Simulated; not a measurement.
Match the barriers

Saddle point of CH7AlO3, closed shell (CH₅AlO₃ ([CH3][O][Al]([OH])[OH]) + H₂ → AlH₃O₂ ([OH][AlH][OH]) + CH₄O ([CH3][OH]) (still joined by a long Al–O bond); bonds formed: Al1–H7, O2–H6; bonds broken: H6–H7; bonds weakened to dative contacts: Al1–O2), PBE0-D4/def2-TZVP structure:

Al1  (-0.358, 0.841, 0.458)
O2  (0.396, -0.815, 0.464)
C3  (0.644, -1.659, -0.650)
O4  (-1.416, 1.217, 1.725)
O5  (-0.567, 1.304, -1.164)
H6  (1.211, 0.054, 0.788)
H7  (1.296, 1.080, 1.026)
H8  (0.880, -1.078, -1.546)
H9  (1.472, -2.330, -0.415)
H10  (-0.248, -2.257, -0.846)
H11  (-2.306, 1.545, 1.618)
H12  (-1.004, 2.100, -1.456)
(Å)

Basis: def2-TZVPP, with def2-QZVPP for the basis limit; cores frozen in the correlated methods. B3LYP uses VWN-RPA correlation. Extrapolation: Hartree–Fock as exp(−7.88 √X), correlation as X^−2.97. Four methods, as single points on the PBE0-D4 structures, gave these electronic barriers from the start structure: 10.87, 22.16, 24.68, 31.88 kcal/mol.

Task: The methods were, in alphabetical order, B3LYP-D4, BHLYP-D4, HF, SPW92. Which gave which? (Judge from chemistry; the calculation decides.)

Result: By the calculation: SPW92 10.87; B3LYP-D4 22.16; BHLYP-D4 24.68; HF 31.88 kcal/mol. For comparison, CCSD(T) at an estimated basis limit (MP2 extrapolated from triple and quadruple zeta, plus CCSD(T) − MP2 in triple zeta) gives 23.18 kcal/mol.

No T1 diagnostic of these runs exceeds 0.013.

Labels in which every atom is bracketed show which atoms are joined, not bond orders.

For scale, one of the runs: CCSD(T)/def2-TZVPP, 264 basis functions, launched by `dft run in.yaml --threads 8 --pin off --events-out ev --progress --plain --max-ram 19148MiB`. The run took 100 s on 8 CPU threads of an Arm Neoverse V2 (shared host), with 6.7 GiB of host memory at its peak.
